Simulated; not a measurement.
Zero-point energy: PBE against PBE0 for 8 period-3 main-group species (kcal/mol; each level at its own relaxed geometries; where no basis is named, def2-SVP; DFT functionals carry a dispersion term only where D3 is named).

```json
[
 {"species": "1,3,5-trisilacyclohexane, singlet", "quantity": "harmonic zero-point energy", "PBE": "81.06", "PBE0": "83.65", "PBE − PBE0": "-2.59"},
 {"species": "hexamethyldisilane, singlet", "quantity": "harmonic zero-point energy", "PBE": "135.18", "PBE0": "139.36", "PBE − PBE0": "-4.19"},
 {"species": "Si(Me)(OEt)2H, singlet", "quantity": "harmonic zero-point energy", "PBE": "114.10", "PBE0": "118.01", "PBE − PBE0": "-3.91"},
 {"species": "Al(Me)2(OSi(OH)3), singlet", "quantity": "harmonic zero-point energy", "PBE": "72.82", "PBE0": "75.27", "PBE − PBE0": "-2.44"},
 {"species": "Al(OiPr)3, singlet", "quantity": "harmonic zero-point energy", "PBE": "180.23", "PBE0": "186.31", "PBE − PBE0": "-6.08"},
 {"species": "Al2(mu-Cl)2Cl4, singlet", "quantity": "harmonic zero-point energy", "PBE": "6.76", "PBE0": "7.00", "PBE − PBE0": "-0.24"},
 {"species": "Si(OEt)4, singlet", "quantity": "harmonic zero-point energy", "PBE": "173.52", "PBE0": "179.60", "PBE − PBE0": "-6.08"},
 {"species": "Al2(mu-OH)2F4, singlet", "quantity": "harmonic zero-point energy", "PBE": "25.48", "PBE0": "26.35", "PBE − PBE0": "-0.87"}
]
```

Over these rows PBE lies above PBE0 in 0 and below it in 8. Mean signed difference -3.30 kcal/mol (median -3.25), mean absolute 3.30 kcal/mol. Range: -6.08 (Al(OiPr)3, singlet) to -0.24 (Al2(mu-Cl)2Cl4, singlet); the mean absolute value is 3.2 % of the mean PBE0 value.

PBE0 is itself an approximate functional, so these are differences between two approximations. How the rows were picked: each rests on the lowest structure that PBE0 found for a species, here main-group singlets alone, and only if it has the bonds drawn (isomer and cluster sets apart). 32 such values of this class stand on points that pass the checks (modes over 15 cm⁻¹, clear bonding, no singlet with degenerate open orbitals and, where defined, T1 under 0.022 for singlets or 0.03 for open shells and <S²> within 0.1 of the pure value); species with a large T1 in CCSD(T) are not taken. For 31 of them PBE reaches like points (same bonds, angles within 12°, torsions within 30°, angle sums at three-coordinate atoms within 8°) that pass too; the other 1 are left out, so the spread may be understated. These 8, one a species, are a random draw from those not tabulated elsewhere. Differences are taken before rounding.
